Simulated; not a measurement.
Calculated with an electronic-structure code (gas phase, PBE0-D4/def2-TZVP geometries, no zero-point term in ΔE). CCSD(T)/CBS is the MP2 limit (def2-TZVPP, def2-QZVPP) plus CCSD(T) − MP2 in def2-TZVPP, frozen cores. This one scheme is used for every species. DFT in def2-TZVPP. Elements past krypton have def2 core potentials. For Sb outer-core shells are correlated without core-valence functions, which leaves a few kJ/mol of doubt a bond. One conformer a species, not always the lowest.

`CC[O][SbH][CH3]` + CH₃SH → `C[S][SbH][CH3]` + `CCO`  (ligand exchange at the Sb–O bond)

(1) Is it downhill or uphill in electronic energy at CCSD(T)/CBS, and by how much? (Best estimate.)

(2) What do these levels give: r2SCAN-D4, PBE0-D4, ωB97X-V, ωB97M-V, B2PLYP, r2SCAN, PBE0, SCS-MP2/def2-TZVPP, CCSD/def2-TZVPP, CCSD(T)/def2-TZVPP, MP2/def2-QZVPP, MP2/CBS(def2)? (Estimate.)

Largest T1 diagnostic among the species: 0.013.

Answers

(1) The program gave: Downhill: ΔE = -40.5 kJ/mol.

(2) The program gave: r2SCAN-D4 -42.3, PBE0-D4 -49.1, ωB97X-V -34.7, ωB97M-V -38.3, B2PLYP -39.4, r2SCAN -43.2, PBE0 -50.6, SCS-MP2/def2-TZVPP -37.4, CCSD/def2-TZVPP -37.2, CCSD(T)/def2-TZVPP -37.2, MP2/def2-QZVPP -43.6, MP2/CBS(def2) -45.6 kJ/mol.

Wall times of runs on species here: PBE0-D4/def2-TZVP vibrational analysis (2 runs), 7.5 to 63 s each. They ran on 2 to 4 threads of Intel Xeon 6975P-C (where recorded). Some shared hosts; development build.
